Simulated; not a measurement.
Cd2+, configuration [Kr] 4d10. Method: scalar-relativistic Kohn-Sham, PBE, spin-polarised, spherical densities, finite nucleus; Fermi nuclear charge, rms radius 4.6087 fm; computed with a radial shooting solver on a logarithmic mesh with Libxc functionals.

Normalised radial functions P(r) = r R(r), r in bohr:

r             3d       4p
0.00431   0.0003   0.0110
0.005749  0.0006   0.0183
0.007607  0.0014   0.0297
0.01015   0.0030   0.0483
0.01342   0.0066   0.0763
0.0179    0.0143   0.1189
0.02369   0.0298   0.1769
0.0316    0.0620   0.2533
0.04181   0.1221   0.3352
0.05531   0.2305   0.4018
0.07378   0.4179   0.4104
0.09761   0.6937   0.3063
0.1302    1.0646   0.0492
0.1723    1.4439  -0.3014
0.2298    1.7171  -0.5943
0.304     1.7211  -0.5805
0.4055    1.4019  -0.1352
0.5365    0.8982   0.5445
0.7155    0.4175   1.0783
0.9467    0.1366   1.1315
1.263     0.0268   0.7887
1.671     0.0031   0.3873
2.211     0.0002   0.1298
2.948     0.0000   0.0261
3.901     0.0000   0.0030
5.203     0.0000   0.0001
6.885     0.0000   0.0000

3d: eigenvalue -412.42 eV, 0 radial nodes, <r> = 0.335 bohr, 90 % of the charge inside 0.529 bohr. 4p: eigenvalue -85.900 eV, 2 radial nodes at r = 0.136, 0.430 bohr, <r> = 0.960 bohr, 90 % of the charge inside 1.42 bohr.

The calculation behind this took 0.14 s on one thread (processor not recorded).
